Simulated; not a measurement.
Md48+, 53 electrons, occupied as [Kr] 4d10 4f7.

Calculated with a radial shooting solver on a logarithmic mesh with Libxc functionals: Dirac Kohn-Sham, relativistic LDA (MacDonald-Vosko exchange, VWN5 correlation), spin-unpolarised, spherical densities, finite nucleus; open shells fill j = l - 1/2 first; Fermi nuclear charge, rms radius 5.89 fm (estimated from 0.836 A^(1/3) + 0.57 fm).

Energy parts (eV):
part                       energy
total                  -931464.61
kinetic                1210847.98
electron-nucleus      -2351410.61
Hartree                 219119.33
exchange-correlation    -10021.31

Orbitals (lengths in bohr, moments of r in powers of bohr; <r^-3> diverges for s and p1/2):
orbital	occ.	eigenvalue (eV)	<r^-3>	<r>	small-component weight
1s1/2	2	-146692.6	-	0.01188	1.58e-01
2s1/2	2	-30152.99	-	0.04891	3.79e-02
2p1/2	2	-29291.19	-	0.03900	3.82e-02
2p3/2	4	-23236.24	49330	0.05045	3.10e-02
3s1/2	2	-9372.840	-	0.1274	1.33e-02
3p1/2	2	-8972.726	-	0.1189	1.33e-02
3p3/2	4	-7527.737	12930	0.1389	1.12e-02
3d3/2	4	-6905.584	2327	0.1190	1.11e-02
3d5/2	6	-6627.168	1690	0.1247	1.06e-02
4s1/2	2	-3888.893	-	0.2664	5.41e-03
4p1/2	2	-3703.006	-	0.2619	5.33e-03
4p3/2	4	-3267.932	4025	0.2953	4.57e-03
4d3/2	4	-2978.808	713.8	0.2844	4.38e-03
4d5/2	6	-2897.232	506.7	0.2933	4.21e-03
4f5/2	6	-2532.378	139.0	0.2674	3.90e-03
4f7/2	1	-2507.496	129.1	0.2714	3.83e-03
5s1/2	0	-2087.621	-	0.4785	2.60e-03
5p1/2	0	-2000.019	-	0.4806	2.54e-03
5p3/2	0	-1829.974	1632	0.5252	2.30e-03

The highest occupied level is 4f7/2 at -2507.5 eV. The density falls to 0.001 e/bohr^3 at r = 0.87 bohr.

The run behind this took 0.11 s (wall time) on one thread (processor not recorded).
